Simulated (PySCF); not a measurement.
Species: RuCp(CO)2(C6F5), C13H5F5O2Ru (singlet state).
Bonds: Ru1–C2, Ru1–C3, Ru1–C4, Ru1–C5, Ru1–C6, Ru1–C12, Ru1–C14, Ru1–C16, C2–C3, C2–C6, C3–C4, C4–C5, C5–C6, C12–O13, C14–O15, C16–C17, C16–C25, C17–F18, C17–C19, C19–F20, C19–C21, C21–F22, C21–C23, C23–F24, C23–C25, C25–F26. Hydrogens: H7 on C2; H8 on C3; H9 on C4; H10 on C5; H11 on C6.

Computed with PBE0-D3(BJ)/def2-SVP geometry optimisation, gas phase, def2 core potentials past Kr in PySCF 2.14.0.

Question: Give the optimised bond lengths and angles.

Answer: 
| bond | length (bohr) |
| --- | --- |
| Ru1–C2, Ru1–C3, Ru1–C4 | 4.247 |
| Ru1–C5 | 4.259 |
| Ru1–C6 | 4.279 |
| Ru1–C12, Ru1–C14 | 3.517 |
| Ru1–C16 | 3.919 |
| C2–C3, C4–C5 | 2.715 |
| C2–C6, C3–C4, C5–C6 | 2.684 |
| C2–H7 and 4 like bonds | 2.057 |
| C12–O13, C14–O15 | 2.163 |
| C16–C17, C16–C25 | 2.633 |
| C17–F18, C25–F26 | 2.526 |
| C17–C19, C23–C25 | 2.634 |
| C19–F20, C23–F24 | 2.503 |
| C19–C21, C21–C23 | 2.631 |
| C21–F22 | 2.499 |

Bonds in one row agree within 0.02 bohr and their mean is given. A selection of angles:
| angle | degrees |
| --- | --- |
| C2–Ru1–C3 | 37.3 |
| C2–Ru1–C4 | 61.8 |
| C2–Ru1–C12 | 160.2 |
| C2–Ru1–C14 | 102.1 |
| C2–Ru1–C16 | 105.0 |
| C3–Ru1–C12 | 126.6 |
| C3–Ru1–C14 | 97.6 |
| C3–Ru1–C16 | 142.2 |
| C4–Ru1–C14 | 125.4 |
| C6–Ru1–C12 | 134.6 |
| C6–Ru1–C16 | 86.5 |
| C12–Ru1–C14 | 90.4 |
| C12–Ru1–C16 | 89.8 |
| C14–Ru1–C16 | 91.3 |
| Ru1–C2–C3 | 71.1 |
| Ru1–C2–H7 | 123.5 |
| C3–C2–C6 | 107.5 |
| C3–C2–H7 | 126.4 |
| Ru1–C6–H11 | 121.5 |
| C2–C6–C5 | 108.8 |
| Ru1–C12–O13 | 177.9 |
| Ru1–C16–C17 | 122.5 |
| Ru1–C16–C25 | 121.3 |
| C17–C16–C25 | 115.8 |
| C16–C17–F18 | 120.6 |
| C16–C17–C19 | 122.9 |
| F18–C17–C19 | 116.5 |
| C17–C19–F20 | 120.7 |
| C17–C19–C21 | 119.5 |
| F20–C19–C21 | 119.8 |
| C19–C21–F22 | 120.4 |
| C19–C21–C23 | 119.4 |
| C16–C25–F26 | 120.4 |
| C23–C25–F26 | 116.5 |

Torsions: C2–Ru1–C4–C3 -38° (synclinal); C2–Ru1–C5–C4 -80° (synclinal); C2–Ru1–C16–C17 57° (synclinal); Ru1–C16–C17–F18 5° (synperiplanar); Ru1–C16–C25–C23 174° (antiperiplanar); C16–C17–C19–F20 180° (antiperiplanar); C17–C19–C21–F22 180° (antiperiplanar); C19–C21–C23–F24 180° (antiperiplanar); C21–C23–C25–C16 0° (synperiplanar). The mirror-image conformer, all signs reversed, is as good.

The 8 C–Ru bonds span 1.861 Å (Ru1–C12) to 2.264 Å (Ru1–C6), a spread of 0.403 Å. The C–C distances run from 1.392 Å (C21–C23) to 1.437 Å (C2–C3), a spread of 0.045 Å. Ru1 (ruthenium bonded to 8 C) has angles from 36.7° to 160.2°. Of the pairs four or more bonds apart, C14···F18 is among the closest relative to their van der Waals radii: 2.78 Å, 88 % of the sum of Bondi's values.

Point group: near Cs, missed by 0.20 Å at most; the miss may be what the optimiser left on a soft mode. Not checked by PBE0-D3(BJ)/def2-SVP frequencies.

Timing: the PBE0-D3(BJ)/def2-SVP geometry optimisation behind this (26 atoms in its input) took 54 min of wall time on 2 threads of Intel Xeon Platinum 8259CL, with a peak memory of 4 GiB. The host was shared, so the time is rough.
